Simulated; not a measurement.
All-electron atom: Db in [Rn] 5f14 6d3 7s2.

Method: scalar-relativistic Kohn-Sham, PBE, spin-polarised, spherical densities, point nucleus; open shells are filled with parallel spins first (spin-orbit coupling, left out, can overturn this in heavy ions); hard spherical wall at 10 bohr; computed with a radial shooting solver on a logarithmic mesh with Libxc functionals.

Energy parts (eV):
total: -1075384.82
kinetic: 1366804.98
electron-nucleus: -2816404.09
Hartree: 390659.01
exchange-correlation: -16444.73

Orbitals (lengths in bohr, moments of r in powers of bohr; r(max) is where P^2 peaks):
| orbital | occ. | eigenvalue (eV) | r(max) | <r^4> |
|---|---|---|---|---|
| 1s up | 1 | -162376.6 | 0.006166 | 9.180e-08 |
| 1s down | 1 | -162376.6 | 0.006166 | 9.180e-08 |
| 2s up | 1 | -32046.74 | 0.03864 | 0.00001169 |
| 2s down | 1 | -32046.70 | 0.03864 | 0.00001169 |
| 2p up | 3 | -24998.49 | 0.03476 | 0.00001276 |
| 2p down | 3 | -24998.45 | 0.03476 | 0.00001276 |
| 3s up | 1 | -8420.054 | 0.1108 | 0.0004134 |
| 3s down | 1 | -8420.046 | 0.1108 | 0.0004134 |
| 3p up | 3 | -6522.468 | 0.1176 | 0.0005657 |
| 3p down | 3 | -6522.460 | 0.1176 | 0.0005657 |
| 3d up | 5 | -5232.111 | 0.09690 | 0.0004479 |
| 3d down | 5 | -5232.085 | 0.09690 | 0.0004479 |
| 4s up | 1 | -2308.825 | 0.2457 | 0.007868 |
| 4s down | 1 | -2308.792 | 0.2457 | 0.007868 |
| 4p up | 3 | -1694.202 | 0.2703 | 0.01204 |
| 4p down | 3 | -1694.173 | 0.2703 | 0.01204 |
| 4d up | 5 | -1202.379 | 0.2728 | 0.01469 |
| 4d down | 5 | -1202.343 | 0.2728 | 0.01469 |
| 4f up | 7 | -721.4454 | 0.2316 | 0.01414 |
| 4f down | 7 | -721.4130 | 0.2316 | 0.01414 |
| 5s up | 1 | -553.3452 | 0.4951 | 0.1216 |
| 5s down | 1 | -553.2643 | 0.4951 | 0.1216 |
| 5p up | 3 | -353.6115 | 0.5605 | 0.2153 |
| 5p down | 3 | -353.5474 | 0.5605 | 0.2153 |
| 5d up | 5 | -180.8555 | 0.6209 | 0.3976 |
| 5d down | 5 | -180.7962 | 0.6210 | 0.3967 |
| 5f up | 7 | -23.2459 | 0.7220 | 1.864 |
| 5f down | 7 | -22.9824 | 0.7216 | 1.777 |
| 6s up | 1 | -84.2951 | 1.020 | 2.706 |
| 6s down | 1 | -83.8038 | 1.018 | 2.656 |
| 6p up | 3 | -37.0687 | 1.252 | 7.797 |
| 6p down | 3 | -36.0059 | 1.246 | 7.558 |
| 6d up | 3 | -3.3883 | 1.842 | 113.7 |
| 6d down | 0 | -1.8827 | 1.830 | 151.3 |
| 6f up | 0 | 4.4187 | 6.559 | 2066 |
| 6f down | 0 | 4.7989 | 6.645 | 2159 |
| 7s up | 1 | -6.8765 | 2.615 | 176.6 |
| 7s down | 1 | -5.4803 | 2.656 | 211.0 |
| 7p up | 0 | -1.2240 | 3.927 | 770.0 |
| 7p down | 0 | -0.4742 | 4.201 | 904.5 |
| 7d up | 0 | 2.8712 | 6.505 | 2001 |
| 7d down | 0 | 3.3244 | 6.621 | 2051 |

The highest occupied level is 6d up at -3.388 eV. The density falls to 0.001 e/bohr^3 at r = 4.88 bohr. Spin moment in Bohr magnetons: 3. The pressure on the wall is 0.0152 GPa. Summed over all electrons, <r^2> = 86.16 bohr^2, which gives a Langevin (diamagnetic) susceptibility term of -68.2 x 10^-6 cm^3/mol.

The calculation behind this took 0.39 s on one thread (processor not recorded).
